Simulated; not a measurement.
Breaking the N4–H6 bond in CH6BN (SMILES BNC) (multiplicity 1 held, fragments rigid). Energies count from the point at 1.009 Å.
Geometry at that point (charge 0, multiplicity 1):
```xyz
9

B     -0.174     0.169     1.360
H     -1.047     0.516     2.096
H      0.905    -0.150     1.760
N     -0.421     0.138    -0.002
C      0.505    -0.252    -1.053
H     -1.332     0.407    -0.344
H      0.678     0.567    -1.756
H      0.130    -1.110    -1.617
H      1.457    -0.526    -0.602
```

Restricted levels (R-, RO-) in cc, def2 and unpolarised 6-31G sets keep to the state of the molecule at rest. U- levels take the lowest unrestricted solution at each point, which mixes spins at long bonds. Active spaces are followed from a long bond inwards. Levels need not reach the same state.

Cores are frozen in the correlated methods.

Codes used: the program.

| level | energy at R = 3.230 Å (kcal/mol) |
|---|---|
| R-HF/cc-pVDZ | 210.11 |
| U-MP2/cc-pVDZ | ? |
| R-CCSD/cc-pVDZ | 133.68 |
| R-CCSD(T)/cc-pVDZ | 108.83 |
| U-CCSD(T)/cc-pVDZ | 117.12 |
| CASSCF(2,2)/cc-pVDZ | 109.94 |
| FIC-NEVPT4(SD) on CASSCF(2,2)/cc-pVDZ | 118.00 |
| FIC-MRCISD on CASSCF(2,2)/cc-pVDZ | 117.68 |
| FIC-MRCISD+Q on CASSCF(2,2)/cc-pVDZ | 117.63 |

At this long bond R-CCSD ends too high and R-CCSD(T) falls below the correlated multireference levels: this is a failure of restricted coupled cluster, and neither value is the bond's true energy.

Problem. Some entries are withheld; supply them.

Solution. 
- U-MP2/cc-pVDZ, energy at R = 3.230 Å (kcal/mol): 120.87

Doubts at one or more of the structures used: a restricted determinant that unrestricted orbitals would lower (R-HF/cc-pVDZ, R-CCSD/cc-pVDZ, R-CCSD(T)/cc-pVDZ); a spin-contaminated determinant (U-MP2/cc-pVDZ, U-CCSD(T)/cc-pVDZ); other coupled-cluster roots lie near (R-CCSD/cc-pVDZ, R-CCSD(T)/cc-pVDZ).
